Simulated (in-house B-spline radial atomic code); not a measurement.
How numerical settings move a run on Cf⁺, [Rn] 5f10 7s1. Computed with an all-electron radial atomic-structure program (B-spline basis): Dirac-Kohn-Sham PBE0, spherical fractional occupations, Fermi nucleus of rms radius 5.84348 fm.

Command:
```bash
python run_scf.py task.json out
```
Settings of the sound reference run:
```
Z                98
electrons        97
configuration    [Rn] 5f10 7s1
hamiltonian      dirac
method           pbe0
spin_polarised   False
nucleus          fermi
rms_radius       5.843483
mass_number      251
atomic_mass      251.0796
speed_of_light   137.036
knot_spacing     0.22
spline_order     8
gauss_points     12
box_radius       35.29
max_iterations   70
damping          0.5
damped_steps     3
diis_vectors     10
tolerance        1e-08
start            Thomas-Fermi
```

Cost of the run: 1.3 s on 1 thread of Intel(R) Xeon(R) 6975P-C, on a shared host.

It converges in 11 iterations to -33072.519425 hartree, with 7s1/2 at -9.20766 eV. The other runs change the listed settings, some to values that make no sense; their results aren't properties of the atom or ion. Radii are in bohr (the nuclear one in fm), a minus after a letter asks for a j subshell, and «unchanged» means within 1e-8 hartree. The run stops when the residual is below 10 × tolerance × max(1, Z/10), or a noise floor if that is larger, and the energy moves by less than 1e-8 × √|E| hartree; so very loose and very tight tolerances often act alike.

| changed settings | outcome |
| --- | --- |
| max_iterations = 3 | not converged after 3 iterations, last residual 1.2e-01, last energy +4.25e-01 hartree from the reference |
| electrons = 98, configuration = [Rn] 5f10 7s1 8p-1, max_iterations = 100 | converged in 11 iterations to -33072.5758 hartree, a different physical problem (warning: 8p1/2 reaches the box edge) |
| max_iterations = 5 | not converged after 5 iterations, last residual 2.1e-02, last energy +9.04e-03 hartree from the reference |
| start = bare nucleus | converged in 14 iterations, energy unchanged |
| knot_spacing = 0.1, max_iterations = 50, start = bare nucleus | converged in 14 iterations, energy -8.13e-06 hartree from the reference, 7s1/2 level -2.9e-06 eV |
| damped_steps = 0 | converged in 11 iterations, energy unchanged, 7s1/2 level +1.0e-05 eV |
| spline_order = 6, max_iterations = 75, damping = 0.95, diis_vectors = 2, tolerance = 1e-13 | converged in 24 iterations, energy +4.97e-05 hartree from the reference, 7s1/2 level +7.2e-07 eV |
| electrons = 105, configuration = [Rn] 5f10 7s1 9s2 9p6, max_iterations = 100 | converged in 38 iterations to -33071.6996 hartree, a different physical problem (warning: 7s1/2 has a positive eigenvalue: unbound, held by the box) |
| max_iterations = 75, damping = 0, tolerance = 0.001, start = bare nucleus | converged in 15 iterations, energy unchanged, 7s1/2 level +6.5e-06 eV |
| damped_steps = 30 | converged in 19 iterations, energy unchanged, 7s1/2 level +1.5e-05 eV |
| method = r2scan | stopped with error: meta-GGAs are not served with the Dirac Hamiltonian |
| damped_steps = 8 | converged in 15 iterations, energy unchanged, 7s1/2 level +1.3e-06 eV |

What happens with max_iterations = 8?

Not converged after 8 iterations, last residual 6.5e-04, last energy +1.83e-05 hartree from the reference.

What happens with spline_order = 4, gauss_points = 4, max_iterations = 50, damping = 0.2, diis_vectors = 4?

Converged in 14 iterations, energy +3.30e-02 hartree from the reference, 7s1/2 level +6.7e-04 eV.

What happens with damped_steps = 1?

Converged in 11 iterations, energy unchanged, 7s1/2 level -2.3e-06 eV.

What happens with max_iterations = 12?

Converged in 11 iterations, energy unchanged.
